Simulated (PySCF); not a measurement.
A geometry optimisation on `C=CC#[C][GaH2]`.

Method: PBE0-D3(BJ)/def2-SVP geometry optimisation, gas phase (PySCF 2.14.0). Start geometry: GFN2-xTB. The command runs a driver script over a list of jobs; the input below is this job's line of settings and its coordinates in Å.

Command:
```bash
OMP_NUM_THREADS=1 python probes_run.py task.json out
```

Input:
```
{"job": {"xc": "PBE0", "basis": "def2-SVP", "d3": "d3bj", "grid": 1, "shake": 0.01, "kind": "geom"}, "charge": 0, "multiplicity": 1}
C     -2.284530     0.806370     0.123070
C     -1.621820    -0.305480     0.211090
C     -0.227330    -0.344590     0.268180
C      1.042920    -0.383840     0.327470
Ga     2.952120    -0.396260     0.392310
H     -1.815230     1.793860     0.084490
H     -3.370640     0.833760     0.071600
H     -2.098600    -1.257260     0.240750
H      3.736290    -1.712950     0.676690
H      3.737250     0.945450     0.212050
```

**Question.** Give the output.

**Answer.** 
```
step   0  E = -2079.37945617  max force = 0.100889
step   1  E = -2079.38479440  max force = 0.011890
step   2  E = -2079.38562899  max force = 0.012756
step   3  E = -2079.38676586  max force = 0.010741
step   4  E = -2079.38725873  max force = 0.003230
step   5  E = -2079.38741771  max force = 0.002137
step   6  E = -2079.38750027  max force = 0.001413
step   7  E = -2079.38754269  max force = 0.000728
step   8  E = -2079.38754614  max force = 0.000180
optimisation converged
```

Energies in Eh; «max force» is the largest Cartesian gradient component in Eh/bohr.

**Question.** Give the first gradient maximum in eV/Å.

**Answer.** With 1 Eh/bohr = 51.422 eV/Å, 5.188 eV/Å.

**Question.** How much energy does the optimisation release, in kJ/mol?

**Answer.** E(step 0) − E(last step) = 0.008090 Eh, which is 21.2 kJ/mol.

Main results: final energy -2079.38755 Eh after 8 steps; dipole 1.15 D.

**Question.** Give the final coordinates.

**Answer.** 0.051 Å rms from the input after alignment:
```
atom  x, y, z in Å
C1    -2.2883    0.9080    0.1204
C2    -1.5919   -0.2356    0.2139
C3    -0.1737   -0.3023    0.2692
C4     1.0496   -0.3850    0.3177
Ga5    2.9547   -0.4998    0.4010
H6    -1.7860    1.8778    0.0796
H7    -3.3802    0.8971    0.0847
H8    -2.1268   -1.1925    0.2536
H9     3.6051   -1.8984    0.6596
H10    3.7880    0.8095    0.2080
```

**Question.** Estimate the wall time. Hardware: one thread of an Arm Neoverse V2, shared host with 96 logical CPUs at a one-minute load of 39. And the peak memory of the process?

**Answer.** About 40 s, with 0.44 GiB resident at the peak, the Python interpreter and its libraries included.
Labels such as C1 count atoms from 1, the log's own numbers from 0.
